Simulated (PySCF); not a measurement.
Orbital gap (eV) of eight boron compounds: PBE beside M06-2X, computed with PySCF for isolated molecules in the bases named; differences from unrounded values. The eight are the first of their class met in an unordered collection, after screening for sound electronic states; none was chosen by its value. Each molecule has one DFT geometry for both levels.

```csv
molecule,basis,M06-2X,PBE,difference
"boron monoxide dimer (B2O2), SMILES O=BB=O",def2-TZVPD,11.03,6.11,-4.92
"BCl3, SMILES ClB(Cl)Cl",def2-TZVPD,9.54,4.95,-4.59
"C4H8BN, SMILES CB1C=N[C@H]1C",def2-TZVP,8.00,3.33,-4.67
"B(F)(NCO)2 (C2BFN2O2), SMILES O=C=NB(F)N=C=O",def2-TZVP,9.73,5.05,-4.68
"C3H5BFN, SMILES NB1C=C[C@@H]1F",def2-TZVP,9.21,4.69,-4.52
"C4H8BN, SMILES C1=C(B(N)C1)C",def2-TZVP,8.82,4.65,-4.17
"C₂H₆BFO₂, SMILES COB(O)CF",def2-TZVP,11.50,7.07,-4.43
"C4H7BN2, SMILES CB1C=NCN=C1",def2-TZVP,6.34,1.77,-4.57
```

PBE lies below M06-2X in 8 and above it in 0 of the eight; the mean signed difference is -4.57 and the largest -4.92 eV.
